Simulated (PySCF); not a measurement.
PySCF job for Al(OH)(SiH3)2 (AlH7OSi2), SMILES [OH][Al]([SiH3])[SiH3], B3LYP/def2-TZVP. Geometry: r2SCAN-D4/def2-SVP. A frequency run showed that this geometry is not a minimum. The structure was generated by enumeration; whether it is a known compound was not checked. One conformer was computed; it need not be the lowest.

```python
import numpy as np
from pyscf import gto, scf, dft, lo
from pyscf.data import radii
from pyscf.prop.polarizability import rks as pol

mol = gto.M(
    atom='''
    Al   -0.31251779   -0.28700607    0.00008693
    O    -1.54696163   -1.41930031    0.00169082
    H    -2.24733865   -2.06205250    0.00344160
    Si   -0.69958485    1.80016470   -1.24164717
    H     0.49515479    2.70509407   -1.22642837
    H    -1.84913787    2.57216141   -0.66296953
    H    -1.03891968    1.53103577   -2.67823030
    Si    1.73505173   -0.85007892    1.24047313
    H     2.74911860    0.25297109    1.20203891
    H     2.39161589   -2.07777450    0.68023544
    H     1.44139486   -1.13715492    2.68369227
    ''',
    basis='def2-TZVP',
    charge=0,
    spin=0,
    max_memory=1600,
    verbose=4,
)
mf = dft.RKS(mol, xc='b3lyp').density_fit(auxbasis='def2-universal-jkfit')
mf.grids.level = 3
mf.conv_tol = 1e-10
mf.max_cycle = 100
mf.kernel()
mf.analyze()

# [left out here: the lines that compute and print the populations, bond orders and multipoles]
```

It prints:

```
PySCF version 2.14.0

[INPUT] verbose = 4
[INPUT] num. atoms = 11
[INPUT] num. electrons = 56
[INPUT] charge = 0
[INPUT] spin (= nelec alpha-beta = 2S) = 0
[INPUT] symmetry False subgroup None
[INPUT] Mole.unit = angstrom
[INPUT] Symbol           X                Y                Z      unit          X                Y                Z       unit  Magmom
[INPUT]  1 Al    -0.312517790000  -0.287006070000   0.000086930000 AA   -0.590573032154  -0.542362868388   0.000164273892 Bohr   0.0
[INPUT]  2 O     -1.546961630000  -1.419300310000   0.001690820000 AA   -2.923333805911  -2.682088874410   0.003195186726 Bohr   0.0
[INPUT]  3 H     -2.247338650000  -2.062052500000   0.003441600000 AA   -4.246854557650  -3.896714479475   0.006503681430 Bohr   0.0
[INPUT]  4 Si    -0.699584850000   1.800164700000  -1.241647170000 AA   -1.322023767395   3.401818262110  -2.346373094641 Bohr   0.0
[INPUT]  5 H      0.495154790000   2.705094070000  -1.226428370000 AA    0.935706942367   5.111886933485  -2.317613730697 Bohr   0.0
[INPUT]  6 H     -1.849137870000   2.572161410000  -0.662969530000 AA   -3.494364140862   4.860680613075  -1.252830840632 Bohr   0.0
[INPUT]  7 H     -1.038919680000   1.531035770000  -2.678230300000 AA   -1.963273660621   2.893238292213  -5.061121765512 Bohr   0.0
[INPUT]  8 Si     1.735051730000  -0.850078920000   1.240473130000 AA    3.278772581653  -1.606416343066   2.344154480582 Bohr   0.0
[INPUT]  9 H      2.749118600000   0.252971090000   1.202038910000 AA    5.195081237948   0.478046077533   2.271524330971 Bohr   0.0
[INPUT] 10 H      2.391615890000  -2.077774500000   0.680235440000 AA    4.519499027258  -3.926424753605   1.285458681823 Bohr   0.0
[INPUT] 11 H      1.441394860000  -1.137154920000   2.683692270000 AA    2.723841522756  -2.148911360002   5.071443392912 Bohr   0.0

nuclear repulsion = 238.431566463354
number of shells = 78
number of NR pGTOs = 291
number of NR cGTOs = 184
basis = def2-TZVP
ecp = {}


[settings echo left out]
init E= -900.775804598224
  HOMO = -0.256380820559471  LUMO = -0.0958515901815653  gap/eV = 4.36822
cycle= 1 E= -900.872337281181  delta_E= -0.0965  |g|= 0.896  |ddm|= 2.41
  HOMO = -0.1229810654248  LUMO = -0.0536917617705785  gap/eV = 1.88546
cycle= 2 E= -900.149705113052  delta_E= 0.723  |g|= 2.01  |ddm|= 2.23
  HOMO = -0.239605363309408  LUMO = -0.0711974082921786  gap/eV = 4.58261
cycle= 3 E= -901.011605363226  delta_E= -0.862  |g|= 0.129  |ddm|=  1.9
  HOMO = -0.249017918818623  LUMO = -0.0722094304093934  gap/eV = 4.81120
cycle= 4 E= -901.016250334548  delta_E= -0.00464  |g|= 0.0352  |ddm|= 0.147
  HOMO = -0.246182322234091  LUMO = -0.0709439513337493  gap/eV = 4.76848
cycle= 5 E= -901.01657726371  delta_E= -0.000327  |g|= 0.00908  |ddm|= 0.0402
  HOMO = -0.246481552570387  LUMO = -0.0707759806106084  gap/eV = 4.78119
cycle= 6 E= -901.016592011036  delta_E= -1.47e-05  |g|= 0.00204  |ddm|= 0.00832
  HOMO = -0.246449529683929  LUMO = -0.0707988800313791  gap/eV = 4.77970
cycle= 7 E= -901.016592944983  delta_E= -9.34e-07  |g|= 0.000242  |ddm|= 0.0023
  HOMO = -0.246445471148249  LUMO = -0.0707810506709678  gap/eV = 4.78007
cycle= 8 E= -901.016592963642  delta_E= -1.87e-08  |g|= 9e-05  |ddm|= 0.000409
  HOMO = -0.246457110910598  LUMO = -0.070792423046932  gap/eV = 4.78008
cycle= 9 E= -901.016592965652  delta_E= -2.01e-09  |g|= 1.83e-05  |ddm|= 0.000108
  HOMO = -0.246453566639744  LUMO = -0.0707897395455851  gap/eV = 4.78006
cycle= 10 E= -901.016592965726  delta_E= -7.39e-11  |g|= 5.66e-06  |ddm|= 2.07e-05
  HOMO = -0.246454912869794  LUMO = -0.0707909400099353  gap/eV = 4.78006
Extra cycle  E= -901.016592965721  delta_E= 4.55e-12  |g|= 8.49e-06  |ddm|= 1.09e-05
converged SCF energy = -901.016592965721
**** SCF Summaries ****
Total Energy =                        -901.016592965720974
Nuclear Repulsion Energy =             238.431566463353818
One-electron Energy =                -1723.579791487598868
Two-electron Energy =                  584.131632058524019
Two-electron Coulomb Energy =          655.939645143173266
DFT Exchange-Correlation Energy =      -71.808013084649247
HOMO-LUMO gap [eV] =                     4.780060175296416
**** MO energy ****
MO #1   energy= -66.0949922751691  occ= 2
MO #2   energy= -66.094989282619   occ= 2
MO #3   energy= -56.0348055517462  occ= 2
MO #4   energy= -19.1159741790916  occ= 2
MO #5   energy= -5.25928035697552  occ= 2
MO #6   energy= -5.25927744226267  occ= 2
MO #7   energy= -4.14189668072918  occ= 2
MO #8   energy= -3.61698859675678  occ= 2
MO #9   energy= -3.6169856251515   occ= 2
MO #10  energy= -3.61696760412974  occ= 2
MO #11  energy= -3.61696420391     occ= 2
MO #12  energy= -3.61644897172419  occ= 2
MO #13  energy= -3.61644810076854  occ= 2
MO #14  energy= -2.69896048493269  occ= 2
MO #15  energy= -2.69295146620074  occ= 2
MO #16  energy= -2.69153470431885  occ= 2
MO #17  energy= -0.978028174863539 occ= 2
MO #18  energy= -0.552004056775773 occ= 2
MO #19  energy= -0.526115423887877 occ= 2
[...]
pop of  0 Al 2pz          1.99977
pop of  0 Al 3px          0.47654
pop of  0 Al 3py          0.48793
pop of  0 Al 3pz          0.35986
pop of  0 Al 4px          0.00704
pop of  0 Al 4py          0.00731
pop of  0 Al 4pz          0.00489
pop of  0 Al 5px          0.00107
pop of  0 Al 5py          0.00113
pop of  0 Al 5pz          0.00082
pop of  0 Al 6px          0.00032
pop of  0 Al 6py          0.00028
pop of  0 Al 6pz          0.00009
pop of  0 Al 3dxy         0.00399
pop of  0 Al 3dyz         0.00572
pop of  0 Al 3dz^2        0.00114
pop of  0 Al 3dxz         0.00634
pop of  0 Al 3dx2-y2      0.01226
pop of  0 Al 4dxy         0.00114
pop of  0 Al 4dyz         0.00083
pop of  0 Al 4dz^2        0.00038
pop of  0 Al 4dxz         0.00089
pop of  0 Al 4dx2-y2      0.00181
pop of  0 Al 4f-3         0.00082
pop of  0 Al 4f-2         0.00044
pop of  0 Al 4f-1         0.00020
pop of  0 Al 4f+0         0.00054
pop of  0 Al 4f+1         0.00020
pop of  0 Al 4f+2         0.00098
pop of  0 Al 4f+3         0.00062
pop of  1 O 1s            1.99994
pop of  1 O 2s            1.56955
pop of  1 O 3s            0.00161
pop of  1 O 4s            0.00063
pop of  1 O 5s            0.00007
pop of  1 O 2px           1.64746
pop of  1 O 2py           1.68309
pop of  1 O 2pz           1.84939
pop of  1 O 3px           0.00496
pop of  1 O 3py           0.00544
pop of  1 O 3pz           0.00650
pop of  1 O 4px           0.00061
pop of  1 O 4py           0.00054
pop of  1 O 4pz           0.00019
pop of  1 O 3dxy          0.00264
pop of  1 O 3dyz          0.00003
pop of  1 O 3dz^2         0.00086
pop of  1 O 3dxz          0.00003
pop of  1 O 3dx2-y2       0.00005
pop of  1 O 4dxy          0.00025
pop of  1 O 4dyz          0.00002
pop of  1 O 4dz^2         0.00008
pop of  1 O 4dxz          0.00003
pop of  1 O 4dx2-y2       0.00005
pop of  1 O 4f-3          0.00060
pop of  1 O 4f-2          0.00021
pop of  1 O 4f-1          0.00022
pop of  1 O 4f+0          0.00012
pop of  1 O 4f+1          0.00025
pop of  1 O 4f+2          0.00000
pop of  1 O 4f+3          0.00049
pop of  2 H 1s            0.61850
pop of  2 H 2s            0.00598
pop of  2 H 3s            0.00706
pop of  2 H 2px           0.00097
pop of  2 H 2py           0.00105
pop of  2 H 2pz           0.00137
pop of  3 Si 1s           1.99999
pop of  3 Si 2s           1.99964
pop of  3 Si 3s           1.13663
pop of  3 Si 4s           0.00263
pop of  3 Si 5s           0.00024
pop of  3 Si 2px          1.99984
pop of  3 Si 2py          1.99984
pop of  3 Si 2pz          1.99984
pop of  3 Si 3px          0.84671
pop of  3 Si 3py          0.96509
pop of  3 Si 3pz          0.89064
pop of  3 Si 4px          0.00705
pop of  3 Si 4py          0.00536
pop of  3 Si 4pz          0.00601
pop of  3 Si 5px          0.00053
pop of  3 Si 5py          0.00031
pop of  3 Si 5pz          0.00043
pop of  3 Si 6px          0.00007
pop of  3 Si 6py          0.00005
pop of  3 Si 6pz          0.00006
pop of  3 Si 3dxy         0.00584
pop of  3 Si 3dyz         0.00571
pop of  3 Si 3dz^2        0.00487
pop of  3 Si 3dxz         0.00328
pop of  3 Si 3dx2-y2      0.00448
pop of  3 Si 4dxy         0.00264
pop of  3 Si 4dyz         0.00036
pop of  3 Si 4dz^2        0.00224
pop of  3 Si 4dxz         0.00063
pop of  3 Si 4dx2-y2      0.00022
pop of  3 Si 4f-3         0.00088
pop of  3 Si 4f-2         0.00030
pop of  3 Si 4f-1         0.00034
pop of  3 Si 4f+0         0.00061
pop of  3 Si 4f+1         0.00020
pop of  3 Si 4f+2         0.00016
pop of  3 Si 4f+3         0.00021
pop of  4 H 1s            1.07576
pop of  4 H 2s            0.00258
pop of  4 H 3s            0.00051
pop of  4 H 2px           0.00204
pop of  4 H 2py           0.00128
pop of  4 H 2pz           0.00001
pop of  5 H 1s            1.07055
pop of  5 H 2s            0.00259
pop of  5 H 3s            0.00044
pop of  5 H 2px           0.00187
pop of  5 H 2py           0.00090
pop of  5 H 2pz           0.00043
pop of  6 H 1s            1.07069
pop of  6 H 2s            0.00262
pop of  6 H 3s            0.00044
pop of  6 H 2px           0.00018
pop of  6 H 2py           0.00008
pop of  6 H 2pz           0.00294
pop of  7 Si 1s           1.99999
pop of  7 Si 2s           1.99964
pop of  7 Si 3s           1.13664
pop of  7 Si 4s           0.00263
pop of  7 Si 5s           0.00024
pop of  7 Si 2px          1.99984
pop of  7 Si 2py          1.99984
pop of  7 Si 2pz          1.99984
pop of  7 Si 3px          0.95845
pop of  7 Si 3py          0.85318
pop of  7 Si 3pz          0.89083
pop of  7 Si 4px          0.00542
pop of  7 Si 4py          0.00699
pop of  7 Si 4pz          0.00602
pop of  7 Si 5px          0.00032
pop of  7 Si 5py          0.00052
pop of  7 Si 5pz          0.00043
pop of  7 Si 6px          0.00005
pop of  7 Si 6py          0.00007
pop of  7 Si 6pz          0.00006
pop of  7 Si 3dxy         0.00645
pop of  7 Si 3dyz         0.00331
pop of  7 Si 3dz^2        0.00498
pop of  7 Si 3dxz         0.00552
pop of  7 Si 3dx2-y2      0.00392
pop of  7 Si 4dxy         0.00248
pop of  7 Si 4dyz         0.00061
pop of  7 Si 4dz^2        0.00229
pop of  7 Si 4dxz         0.00031
pop of  7 Si 4dx2-y2      0.00041
pop of  7 Si 4f-3         0.00041
pop of  7 Si 4f-2         0.00031
pop of  7 Si 4f-1         0.00014
pop of  7 Si 4f+0         0.00064
pop of  7 Si 4f+1         0.00038
pop of  7 Si 4f+2         0.00012
pop of  7 Si 4f+3         0.00070
pop of  8 H 1s            1.07576
pop of  8 H 2s            0.00258
pop of  8 H 3s            0.00051
pop of  8 H 2px           0.00159
pop of  8 H 2py           0.00173
pop of  8 H 2pz           0.00001
pop of  9 H 1s            1.07056
pop of  9 H 2s            0.00260
pop of  9 H 3s            0.00044
pop of  9 H 2px           0.00066
pop of  9 H 2py           0.00214
pop of  9 H 2pz           0.00040
pop of  10 H 1s           1.07068
pop of  10 H 2s           0.00261
pop of  10 H 3s           0.00044
pop of  10 H 2px          0.00010
pop of  10 H 2py          0.00014
pop of  10 H 2pz          0.00296
 [note: PySCF takes these on meta-Lowdin orbitals]
 ** Mulliken atomic charges  **
charge of    0Al =      0.67067
charge of    1O =     -0.77593
charge of    2H =      0.36507
charge of    3Si =      0.10603
charge of    4H =     -0.08218
charge of    5H =     -0.07678
charge of    6H =     -0.07695
charge of    7Si =      0.10599
charge of    8H =     -0.08218
charge of    9H =     -0.07680
charge of   10H =     -0.07693
Dipole moment(X, Y, Z, Debye): -1.14256, -1.05035,  0.00071
Mulliken charges [ 0.5848 -0.5789  0.3089 -0.008  -0.048  -0.0508 -0.0505 -0.0081 -0.0479
 -0.0508 -0.0506] spin [0. 0. 0. 0. 0. 0. 0. 0. 0. 0. 0.]
lowdin charges [-0.0617 -0.1006  0.1687  0.0934 -0.0333 -0.0315 -0.0317  0.0933 -0.0333
 -0.0315 -0.0317] spin [0. 0. 0. 0. 0. 0. 0. 0. 0. 0. 0.]
meta_lowdin charges [ 0.6707 -0.7759  0.3651  0.106  -0.0822 -0.0768 -0.0769  0.106  -0.0822
 -0.0768 -0.0769] spin [0. 0. 0. 0. 0. 0. 0. 0. 0. 0. 0.]
IAO charges [ 0.7613 -0.8169  0.3826  0.1536 -0.1099 -0.1035 -0.1036  0.1535 -0.1099
 -0.1035 -0.1036] spin [0. 0. 0. 0. 0. 0. 0. 0. 0. 0. 0.]
bond order Al1-O2: Mayer 1.121, Wiberg (Lowdin) 1.780
bond order O2-H3: Mayer 0.863, Wiberg (Lowdin) 1.047
bond order Al1-Si4: Mayer 0.866, Wiberg (Lowdin) 1.109
bond order Si4-H5: Mayer 0.942, Wiberg (Lowdin) 0.951
bond order Si4-H6: Mayer 0.938, Wiberg (Lowdin) 0.947
bond order Si4-H7: Mayer 0.938, Wiberg (Lowdin) 0.947
bond order Al1-Si8: Mayer 0.866, Wiberg (Lowdin) 1.109
bond order Si8-H9: Mayer 0.942, Wiberg (Lowdin) 0.951
bond order Si8-H10: Mayer 0.938, Wiberg (Lowdin) 0.947
bond order Si8-H11: Mayer 0.938, Wiberg (Lowdin) 0.947
dipole / D [-1.1426e+00 -1.0504e+00  7.0000e-04] traceless quadrupole (Buckingham) / D A [[ 0.8773  6.1934 -4.5743]
 [ 6.1934 -0.1764  4.9627]
 [-4.5743  4.9627 -0.701 ]]
ESP charges [ 0.8433 -0.9087  0.4898 -0.1288 -0.042  -0.0207 -0.02   -0.1334 -0.0413
 -0.0195 -0.0187]
Isotropic polarizability 96.2882754871
Polarizability anisotropy 7.32885150137
 [note: PySCF takes this from the diagonal elements only. In this frame the off-diagonal elements are large (xy -10.65, xz 15.78, yz -17.18 bohr^3), so the molecule's true, rotation-invariant anisotropy is much larger]
```

The calculation finished and met its thresholds.
